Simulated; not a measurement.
**1,1-elimination**

Start structure (C2H7FSi, singlet), relaxed at PBE0-D4/def2-TZVP:

```
atom    x (Å)    y (Å)    z (Å)
 Si1   0.4155   0.0191  -0.5616
  F2  -0.0784   0.5315  -2.0043
  H3   1.8446  -0.3650  -0.7169
  C4   0.2463   1.4231   0.6415
  C5  -0.6078  -1.4562  -0.0887
  H6   0.6123   1.1266   1.6285
  H7   0.8246   2.2904   0.3150
  H8  -0.7979   1.7286   0.7456
  H9  -0.2764  -1.8586   0.8728
 H10  -0.5190  -2.2498  -0.8340
 H11  -1.6638  -1.1897   0.0020
```

The step: C₂H₇FSi (C[SiH](C)F) → C₂H₆Si (C[Si]C) + HF; bonds formed: F2–H3; bonds broken: Si1–F2, Si1–H3. Program: an electronic-structure code. Basis: def2-TZVPP and def2-QZVPP. Cores are frozen in the correlated methods. Extrapolation: Hartree–Fock as exp(−7.88 √X), correlation as X^−2.97. Energies below are by CCSD(T) at an estimated basis limit (MP2 extrapolated from triple and quadruple zeta, plus CCSD(T) − MP2 in triple zeta).

**Question.** What are the electronic barrier and the energy of the step, from the start structure to the end structure? (To be estimated.)

**Answer.** By the calculation: Barrier 94.27 kcal/mol; step energy 83.12 kcal/mol (uphill); reverse barrier, their difference, 11.15 kcal/mol. Barrier and step energy count from the start structure, the reverse barrier from the end structure.

The saddle point: One imaginary mode of 959i cm⁻¹.
| pair | start (Å) | saddle (Å) | end (Å) |
| --- | --- | --- | --- |
| F2–H3 | 2.48 | 1.11 | 0.95 |
| Si1–F2 | 1.61 | 2.04 | 3.24 |
| Si1–H3 | 1.49 | 1.71 | 2.29 |

Zero-point energy (harmonic, PBE0-D4): ZPE is 53.27 kcal/mol at the start and 50.23 kcal/mol at the saddle, so the barrier goes from 94.27 to 91.23 kcal/mol.

First-order rate constant out of the start structure at 698 K by transition-state theory, with harmonic vibrational free energies alone and no tunnelling: ΔA‡ = 89.13 kcal/mol, so k = (kB T/h) exp(−ΔA‡/kB T) ≈ 10^-15 s⁻¹ (an order of magnitude at best: rotation, the number of equivalent paths and anharmonicity are left out).

No T1 diagnostic of these runs exceeds 0.014. The restricted Hartree–Fock reference is unstable towards an unrestricted one at one or more of these structures.

Losses and insertions of silylenes and their heavier kin drive the gas-phase chemistry of silicon and germanium vapour deposition.

For scale, one of the runs: CCSD(T)/def2-TZVPP, 233 basis functions, launched by `dft run in.yaml --threads 4 --pin off --events-out ev --progress --plain --max-ram 9574MiB`. The run took 98 s on 4 CPU threads of an Arm Neoverse V1 (shared host), with 4.2 GiB of host memory at its peak.
